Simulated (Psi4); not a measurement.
silicon monoxide (OSi), singlet, geometry from GFN2-xTB.

Psi4 was given this input:
```
memory 2 GB

molecule {
0 1
Si   -0.00000000   -0.00000000   -0.54858264
O     0.00000000    0.00000000    0.96001962
}

set {
  basis 6-31g**
}

energy('cam-b3lyp')
print_variables()
```

Task: What does this run give for the nuclear repulsion energy, total energy, dipole moment, number of basis functions?

Result: 
The nuclear repulsion energy is 39.2866 Eh. The total energy is -364.6812 Eh, the dipole moment is 2.70 D and the number of basis functions is 34.
